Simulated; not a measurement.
**Nudged elastic band run: F$_{3}$H$_{5}$Si$_{2}$**

Input:

```yaml
crystal:
  periodic: [false, false, false]
  atoms:
    - { symbol: Si, position_ang: [0.662302, -0.050774, -0.168269] }
    - { symbol: H, position_ang: [1.276891, 0.123359, 1.150563] }
    - { symbol: F, position_ang: [1.740894, 0.149491, -1.331537] }
    - { symbol: F, position_ang: [-0.507678, 1.018891, -0.406162] }
    - { symbol: F, position_ang: [0.02983, -1.509984, -0.327872] }
    - { symbol: Si, position_ang: [-3.022184, 0.056765, 1.360488] }
    - { symbol: H, position_ang: [-2.995669, -0.708845, 0.082089] }
    - { symbol: H, position_ang: [-4.114013, -0.465921, 2.234799] }
    - { symbol: H, position_ang: [-3.249245, 1.505828, 1.092653] }
    - { symbol: H, position_ang: [-1.717828, -0.11881, 2.070748] }
basis:
  gaussian: { orbitals: def2-SVP }
hamiltonian:
  xc: pbe0
  dispersion: d4
neb:
  order_check: false
  images: 9
  f_tol: 0.03
  max_iterations: 42
  final_atoms:
    - { symbol: Si, position_ang: [-0.52134548, -0.24364229, -0.59338182] }
    - { symbol: H, position_ang: [0.13159783, 0.53810812, 2.61734531] }
    - { symbol: F, position_ang: [0.79369876, -0.00981813, 0.30671771] }
    - { symbol: F, position_ang: [-0.45528288, 0.82566983, -1.79158405] }
    - { symbol: F, position_ang: [-0.37246878, -1.70064026, -1.25560621] }
    - { symbol: Si, position_ang: [-2.48930006, -0.05095653, 0.62895976] }
    - { symbol: H, position_ang: [-3.63011931, -0.31444812, -0.29534754] }
    - { symbol: H, position_ang: [-2.47459616, -1.05740296, 1.72829742] }
    - { symbol: H, position_ang: [-2.58322716, 1.32994879, 1.18186698] }
    - { symbol: H, position_ang: [-0.29565677, 0.68318154, 3.23023245] }
  initial_path:
    images:
      - { positions_ang: [[0.662302, -0.050774, -0.168269], [1.276891, 0.123359, 1.150563], [1.740894, 0.149491, -1.331537], [-0.507678, 1.018891, -0.406162], [0.02983, -1.509984, -0.327872], [-3.022184, 0.056765, 1.360488], [-2.995669, -0.708845, 0.082089], [-4.114013, -0.465921, 2.234799], [-3.249245, 1.505828, 1.092653], [-1.717828, -0.11881, 2.070748]] }
      - { positions_ang: [[0.5284968, -0.03991799, -0.13735146], [1.02434412, 0.09883281, 1.27968962], [1.69000804, 0.12111758, -1.17731717], [-0.55904591, 1.07512545, -0.43142647], [-0.12790483, -1.46693267, -0.36960412], [-2.89550569, 0.04481503, 1.25007931], [-3.03339036, -0.74980619, 0.06372487], [-3.77580572, -0.46156317, 2.22779041], [-3.18763822, 1.47367484, 1.01657838], [-1.56025824, -0.09534568, 2.03533662]] }
      - { positions_ang: [[0.3946916, -0.02906198, -0.10643392], [0.77179725, 0.07430662, 1.40881624], [1.63912207, 0.09274415, -1.02309733], [-0.61041382, 1.13135991, -0.45669094], [-0.28563965, -1.42388135, -0.41133625], [-2.76882738, 0.03286505, 1.13967063], [-3.07111173, -0.79076739, 0.04536074], [-3.43759843, -0.45720534, 2.22078183], [-3.12603143, 1.44152168, 0.94050376], [-1.40268847, -0.07188135, 1.99992524]] }
      - { positions_ang: [[0.26088639, -0.01820596, -0.07551639], [0.51925037, 0.04978042, 1.53794287], [1.58823611, 0.06437073, -0.8688775], [-0.66178172, 1.18759436, -0.48195542], [-0.44337448, -1.38083002, -0.45306837], [-2.64214907, 0.02091508, 1.02926194], [-3.10883309, -0.83172858, 0.02699661], [-3.09939115, -0.45284751, 2.21377324], [-3.06442465, 1.40936851, 0.86442914], [-1.24511871, -0.04841703, 1.96451387]] }
      - { positions_ang: [[0.12708119, -0.00734995, -0.04459885], [0.2667035, 0.02525423, 1.66706949], [1.53735014, 0.0359973, -0.71465766], [-0.71314963, 1.24382881, -0.50721989], [-0.60110931, -1.3377787, -0.49480049], [-2.51547076, 0.0089651, 0.91885325], [-3.14655445, -0.87268977, 0.00863248], [-2.76118386, -0.44848968, 2.20676465], [-3.00281787, 1.37721535, 0.78835453], [-1.08754895, -0.0249527, 1.92910249]] }
      - { positions_ang: [[-0.00672401, 0.00350606, -0.01368131], [0.01415662, 0.00072804, 1.79619611], [1.48646418, 0.00762388, -0.56043783], [-0.76451754, 1.30006327, -0.53248436], [-0.75884414, -1.29472737, -0.53653262], [-2.38879245, -0.00298487, 0.80844457], [-3.18427582, -0.91365097, -0.00973165], [-2.42297658, -0.44413185, 2.19975607], [-2.94121108, 1.34506219, 0.71227991], [-0.92997918, -0.00148838, 1.89369111]] }
      - { positions_ang: [[-0.10964831, -0.04592361, -0.12962141], [0.03764486, 0.10820406, 1.96042595], [1.34791109, 0.00413548, -0.38700672], [-0.70267061, 1.20518458, -0.7843043], [-0.68156906, -1.37590995, -0.68034734], [-2.40889397, -0.0125792, 0.7725476], [-3.27344451, -0.7938104, -0.06685483], [-2.43330049, -0.56678607, 2.10546434], [-2.8696143, 1.34203951, 0.80619732], [-0.8031147, 0.1354456, 2.16099938]] }
      - { positions_ang: [[-0.2125726, -0.09535328, -0.24556151], [0.0611331, 0.21568007, 2.12465579], [1.20935801, 0.00064708, -0.21357561], [-0.64082368, 1.11030589, -1.03612424], [-0.60429399, -1.45709253, -0.82416205], [-2.42899549, -0.02217353, 0.73665064], [-3.36261321, -0.67396983, -0.123978], [-2.44362441, -0.68944029, 2.01117261], [-2.79801752, 1.33901683, 0.90011474], [-0.67625022, 0.27237959, 2.42830764]] }
      - { positions_ang: [[-0.31549689, -0.14478295, -0.36150161], [0.08462135, 0.32315609, 2.28888563], [1.07080493, -0.00284132, -0.04014451], [-0.57897675, 1.01542721, -1.28794418], [-0.52701892, -1.53827511, -0.96797677], [-2.44909701, -0.03176786, 0.70075368], [-3.45178191, -0.55412926, -0.18110118], [-2.45394832, -0.81209452, 1.91688088], [-2.72642073, 1.33599415, 0.99403215], [-0.54938573, 0.40931357, 2.69561591]] }
      - { positions_ang: [[-0.41842119, -0.19421262, -0.47744172], [0.10810959, 0.4306321, 2.45311547], [0.93225184, -0.00632972, 0.1332866], [-0.51712981, 0.92054852, -1.53976412], [-0.44974385, -1.61945769, -1.11179149], [-2.46919854, -0.04136219, 0.66485672], [-3.54095061, -0.43428869, -0.23822436], [-2.46427224, -0.93474874, 1.82258915], [-2.65482395, 1.33297147, 1.08794956], [-0.42252125, 0.54624756, 2.96292418]] }
      - { positions_ang: [[-0.52134548, -0.24364229, -0.59338182], [0.13159783, 0.53810812, 2.61734531], [0.79369876, -0.00981813, 0.30671771], [-0.45528288, 0.82566983, -1.79158405], [-0.37246878, -1.70064026, -1.25560621], [-2.48930006, -0.05095653, 0.62895976], [-3.63011931, -0.31444812, -0.29534754], [-2.47459616, -1.05740296, 1.72829742], [-2.58322716, 1.32994879, 1.18186698], [-0.29565677, 0.68318154, 3.23023245]] }
```

Run as:

```bash
$ dft run input.yaml --threads 2 --pin off --max-ram 3072MiB --backend cpu --events-out ev --progress --plain --runs-dir out
```

Output, in part (warnings, iteration lines, the closing report on the highest movable image, with atoms numbered from 0):

```
NEB end point (image 0): max|allowed force component| = 1.731e-2 eV/Å (the criterion of neb.relax_end_points is 1.000e-2)
NEB end point (image 10): max|allowed force component| = 4.832e-3 eV/Å (the criterion of neb.relax_end_points is 1.000e-2)
NEB iter   1: max|band force component| = 1.118e1 eV/Å  barrier→ = 6.0588 eV  barrier← = 5.7908 eV  Δτ_max = 0.2000 Å  (259 SCF iters)
NEB iter   2: max|band force component| = 5.647e0 eV/Å  barrier→ = 4.7110 eV  barrier← = 4.4430 eV  Δτ_max = 0.2000 Å  (249 SCF iters)
NEB iter   3: max|band force component| = 2.028e0 eV/Å  barrier→ = 3.6275 eV  barrier← = 3.3595 eV  Δτ_max = 0.2000 Å  (236 SCF iters)
NEB iter   4: max|band force component| = 3.123e0 eV/Å  barrier→ = 3.3565 eV  barrier← = 3.0885 eV  Δτ_max = 0.1027 Å  (236 SCF iters)
NEB iter   5: max|band force component| = 2.601e0 eV/Å  barrier→ = 3.0709 eV  barrier← = 2.8029 eV  Δτ_max = 0.0986 Å  (235 SCF iters)
NEB iter   6: max|band force component| = 1.082e0 eV/Å  barrier→ = 2.8890 eV  barrier← = 2.6210 eV  Δτ_max = 0.1069 Å  (235 SCF iters)
NEB iter   7: max|band force component| = 7.560e-1 eV/Å  barrier→ = 2.6998 eV  barrier← = 2.4318 eV  Δτ_max = 0.1208 Å  (230 SCF iters)
NEB iter   8: max|band force component| = 7.369e-1 eV/Å  barrier→ = 2.5179 eV  barrier← = 2.2499 eV  Δτ_max = 0.0844 Å  (234 SCF iters)
NEB iter   9: max|band force component| = 1.830e0 eV/Å  barrier→ = 2.4664 eV  barrier← = 2.1983 eV  CI = image 5  Δτ_max = 0.2000 Å  (233 SCF iters)
NEB iter  10: max|band force component| = 1.198e0 eV/Å  barrier→ = 3.0115 eV  barrier← = 2.7435 eV  CI = image 5  Δτ_max = 0.1958 Å  (238 SCF iters)
NEB iter  11: max|band force component| = 8.314e-1 eV/Å  barrier→ = 3.1987 eV  barrier← = 2.9307 eV  CI = image 5  Δτ_max = 0.2000 Å  (231 SCF iters)
NEB iter  12: max|band force component| = 5.398e-1 eV/Å  barrier→ = 3.1142 eV  barrier← = 2.8462 eV  CI = image 5  Δτ_max = 0.1978 Å  (234 SCF iters)
NEB iter  13: max|band force component| = 4.014e-1 eV/Å  barrier→ = 3.0926 eV  barrier← = 2.8245 eV  CI = image 5  Δτ_max = 0.1662 Å  (233 SCF iters)
NEB iter  14: max|band force component| = 4.019e-1 eV/Å  barrier→ = 3.0811 eV  barrier← = 2.8131 eV  CI = image 5  Δτ_max = 0.0578 Å  (230 SCF iters)
NEB iter  15: max|band force component| = 2.738e-1 eV/Å  barrier→ = 3.0709 eV  barrier← = 2.8029 eV  CI = image 5  Δτ_max = 0.0575 Å  (233 SCF iters)
NEB iter  16: max|band force component| = 1.522e-1 eV/Å  barrier→ = 3.0686 eV  barrier← = 2.8005 eV  CI = image 5  Δτ_max = 0.0233 Å  (236 SCF iters)
NEB iter  17: max|band force component| = 1.014e-1 eV/Å  barrier→ = 3.0681 eV  barrier← = 2.8001 eV  CI = image 5  Δτ_max = 0.0226 Å  (229 SCF iters)
NEB iter  18: max|band force component| = 7.031e-2 eV/Å  barrier→ = 3.0680 eV  barrier← = 2.8000 eV  CI = image 5  Δτ_max = 0.0248 Å  (206 SCF iters)
NEB iter  19: max|band force component| = 4.485e-2 eV/Å  barrier→ = 3.0680 eV  barrier← = 2.8000 eV  CI = image 5  Δτ_max = 0.0172 Å  (208 SCF iters)
NEB iter  20: max|band force component| = 2.853e-2 eV/Å  barrier→ = 3.0680 eV  barrier← = 2.8000 eV  CI = image 5  Δτ_max = 0.0000 Å  (397 SCF iters)
Total energy: -23962.71635341 eV, -880.6135834753 hartree
Atom 0 at    -0.182682    -0.050777     0.036665 Å, force     0.000206    -0.008888     0.004433 eV/Å
Atom 1 at     0.391286     0.155302     1.641984 Å, force     0.000460     0.000622     0.001184 eV/Å
Atom 2 at     1.387728     0.124564    -0.310993 Å, force     0.002302     0.001076    -0.000005 eV/Å
Atom 3 at    -0.745478     1.069822    -0.986581 Å, force    -0.002450     0.001551    -0.003677 eV/Å
Atom 4 at    -0.398946    -1.611859    -0.283319 Å, force    -0.000479     0.004911    -0.001885 eV/Å
Atom 5 at    -2.558618     0.042785     0.970061 Å, force     0.000852     0.001855     0.001346 eV/Å
Atom 6 at    -3.258029    -0.471462    -0.244610 Å, force     0.000388    -0.000269    -0.000315 eV/Å
Atom 7 at    -2.856480    -0.850390     2.134342 Å, force    -0.000626     0.000174     0.000455 eV/Å
Atom 8 at    -3.012931     1.431581     1.282411 Å, force    -0.000716    -0.000558    -0.000312 eV/Å
Atom 9 at    -0.662550     0.160435     1.517541 Å, force     0.000064    -0.000473    -0.001223 eV/Å
Dipole moment:    -0.194339     0.081188     0.413337 e Å
```

The forces met the threshold. Neighbouring images differ by up to 1.9 eV, so the band resolves the path poorly. A vibrational analysis at the climbing image gives 2 clearly imaginary modes (1396i, 61i cm⁻¹): a point of higher order, so a lower path passes nearby. The orbitals stay closed-shell, which can raise the energy where a bond breaks towards radicals; this wasn't checked here.

Final band (atoms are numbered from 1 in the order of the input):

| image | path coordinate (Å) | energy (eV) | Si1–H2 (Å) | Si6–H10 (Å) | Si1–Si6 (Å) |
| --- | --- | --- | --- | --- | --- |
| 0 | 0.00 | 0.00 | 1.47 | 1.50 | 3.99 |
| 1 | 0.66 | 0.01 | 1.46 | 1.49 | 3.90 |
| 2 | 1.32 | 0.05 | 1.46 | 1.49 | 3.66 |
| 3 | 1.98 | 0.27 | 1.47 | 1.48 | 3.29 |
| 4 | 2.63 | 1.13 | 1.50 | 1.56 | 2.87 |
| 5 | 3.29 | 3.07 | 1.72 | 1.98 | 2.55 |
| 6 | 3.98 | 1.64 | 2.15 | 2.38 | 2.38 |
| 7 | 4.66 | 0.80 | 2.56 | 2.62 | 2.34 |
| 8 | 5.35 | 0.40 | 2.90 | 2.91 | 2.33 |
| 9 | 6.04 | 0.28 | 3.22 | 3.32 | 2.33 |
| 10 | 6.72 | 0.27 | 3.37 | 3.48 | 2.32 |

Time of the run: 13 min on 2 threads of Intel(R) Xeon(R) Platinum 8259CL CPU @ 2.50GHz (Skylake/Cascade Lake), with other jobs on the host, peak memory 0.29 GiB.
